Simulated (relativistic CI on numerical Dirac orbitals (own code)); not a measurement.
Radial Dirac CI calculation of Rn LXXXIII.

Command:

```sh
python run_levels.py task.json out
```

Input:

```
atom Rn  Z=86  charge=82  electrons=4
nucleus A=222  rms_radius_fm=5.6915
hamiltonian dirac-coulomb  breit=on  qed=on  c_scale=1
orbitals kli  potential=per-configuration
slater_scale 1
correlation none
mixing on
grid step=0.02 r_max=1
scf mixing=0.4 start=green max_iterations=150 tolerance=2e-08 node_fill=0.05
configurations
  [He] 2s2
end
```

Output:

```
SCF 1: [He] 2s2
 iter      energy (Ha)   residual   last orbital (Ha)
    1    -10284.092846   1.78e+00  -1063.65139
    2    -10284.908190   1.06e+00  -1042.97470
    3    -10285.375337   5.40e-03  -1012.48209
    4    -10285.375208   4.01e-04  -1012.48867
    5    -10285.375195   1.78e-06  -1012.48542
    6    -10285.375195   3.46e-08  -1012.48545
    7    -10285.375195   8.18e-10  -1012.48545
orbital energies (Ha): 1s -4034.5783  2s -1012.4855
configuration averages (Ha): Dirac-Coulomb, Breit, QED
  2s2                         -10285.375195   11.821969   17.990711
levels: no., configuration, term, J, E (cm-1), weight
   1 2s2                    1S   0                0.0  1.00
lowest total energy -10255.562514 Ha
end: converged
```

Against the reference input this run has: grid step 0.02, end of the grid at 1.0 bohr. The reference run ends at -10255.562571 Ha with Breit and QED terms.

Run time about 0.019 s of CPU on one thread of Neoverse-V1 (shared host).
